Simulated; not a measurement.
Cd IV, 45 electrons, occupied as [Kr] 4d9. Calculated with a radial shooting solver on a logarithmic mesh with Libxc functionals: scalar-relativistic Kohn-Sham, OLYP, spin-polarised, spherical densities, finite nucleus; open shells are filled with parallel spins first (spin-orbit coupling, left out, can overturn this in heavy ions); Fermi nuclear charge, rms radius 4.6087 fm.

Normalised radial functions P(r) = r R(r), r in bohr:

| r | 4s up | 4p up | 4d up |
|---|---|---|---|
| 0.001046 | 0.0514 | 0.0009 | 0.0000 |
| 0.001362 | 0.0648 | 0.0014 | 0.0000 |
| 0.001773 | 0.0812 | 0.0023 | 0.0000 |
| 0.00229 | 0.1005 | 0.0036 | 0.0000 |
| 0.002982 | 0.1241 | 0.0058 | 0.0000 |
| 0.003883 | 0.1516 | 0.0093 | 0.0001 |
| 0.005056 | 0.1822 | 0.0147 | 0.0002 |
| 0.006584 | 0.2146 | 0.0234 | 0.0003 |
| 0.008573 | 0.2455 | 0.0367 | 0.0007 |
| 0.01107 | 0.2689 | 0.0563 | 0.0014 |
| 0.01442 | 0.2784 | 0.0861 | 0.0029 |
| 0.01878 | 0.2619 | 0.1286 | 0.0059 |
| 0.02445 | 0.2066 | 0.1860 | 0.0118 |
| 0.03184 | 0.1016 | 0.2575 | 0.0230 |
| 0.04146 | -0.0538 | 0.3356 | 0.0435 |
| 0.05355 | -0.2336 | 0.3993 | 0.0778 |
| 0.06973 | -0.3976 | 0.4196 | 0.1347 |
| 0.0908 | -0.4570 | 0.3493 | 0.2188 |
| 0.1182 | -0.3264 | 0.1526 | 0.3269 |
| 0.154 | 0.0137 | -0.1582 | 0.4382 |
| 0.2005 | 0.4422 | -0.4838 | 0.5066 |
| 0.259 | 0.6929 | -0.6413 | 0.4696 |
| 0.3372 | 0.5273 | -0.4712 | 0.2709 |
| 0.4391 | -0.0889 | 0.0512 | -0.0891 |
| 0.5717 | -0.8292 | 0.7000 | -0.5197 |
| 0.7444 | -1.2370 | 1.1254 | -0.8656 |
| 0.9616 | -1.1256 | 1.1251 | -0.9909 |
| 1.252 | -0.6982 | 0.7974 | -0.8845 |
| 1.63 | -0.2962 | 0.4054 | -0.6295 |
| 2.123 | -0.0821 | 0.1432 | -0.3554 |
| 2.765 | -0.0139 | 0.0335 | -0.1575 |
| 3.6 | -0.0013 | 0.0046 | -0.0504 |

4s up: eigenvalue -142.13 eV, 3 radial nodes at r = 0.0381, 0.153, 0.425 bohr, <r> = 0.876 bohr, 90 % of the charge inside 1.27 bohr. 4p up: eigenvalue -102.97 eV, 2 radial nodes at r = 0.136, 0.430 bohr, <r> = 0.951 bohr, 90 % of the charge inside 1.40 bohr. 4d up: eigenvalue -46.400 eV, 1 radial node at r = 0.414 bohr, <r> = 1.19 bohr, 90 % of the charge inside 1.84 bohr.

The calculation behind this needed 0.13 s of wall time on one thread (processor not recorded).
